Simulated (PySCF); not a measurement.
# Distorted geometries of Pb(CN)2

Pb(CN)2 (singlet). PySCF 2.14.0, RKS TPSS, Pb def2-SVP with ECP60, C def2-SVP, N def2-SVP; non-relativistic Hamiltonian with scalar-relativistic core potentials where named; density fitting; no spin-orbit coupling. Relaxed geometry:

```xyz
5

Pb    0.2394    1.4662    0.0000
C    -0.0184   -0.1125    1.6570
N    -0.1328   -0.8133    2.5940
C    -0.0184   -0.1125   -1.6570
N    -0.1328   -0.8133   -2.5940
```

Question: Order these distorted geometries by energy above the relaxed one, lowest first.
A.
```xyz
5

Pb    0.3825    1.6401    0.1742
C    -0.1825   -0.3295    1.5175
N    -0.0045   -0.7704    2.5233
C    -0.0178   -0.1170   -1.7673
N    -0.2407   -0.8087   -2.4477
```
B.
```xyz
5

Pb    0.1092    1.4843    0.0229
C    -0.0341   -0.0183    1.5776
N    -0.1139   -0.9054    2.5759
C     0.1334   -0.2874   -1.4953
N    -0.1577   -0.6587   -2.6811
```
C.
```xyz
5

Pb    0.2628    1.5126    0.0721
C    -0.0039   -0.1947    1.6578
N    -0.1364   -0.7726    2.5814
C    -0.0674   -0.2218   -1.6855
N    -0.1180   -0.7090   -2.6258
```

Answer: C (1.59 eV), B (1.70 eV), A (3.75 eV).

Question: Which forces (eV/Å) act in the one that lies 1.59 eV up?

Answer: 
```
Pb   -0.30  -1.70  -0.66
C     1.45   6.66  -9.60
N    -1.38  -6.13   9.48
C     1.20  10.13  17.59
N    -0.97  -8.96 -16.80
```
Forces carry noise of the integration grid, about 0.01 to 0.03 eV/Å.

No frequency check is given that shows the relaxed geometry to be a minimum.

Run times: 4 timed runs behind this (inputs of 5 atoms) took 2.4 to 56 s of wall time each, on 2 threads of Intel Xeon Platinum 8581C (Emerald Rapids). The hosts were shared with other jobs, which can slow a run.
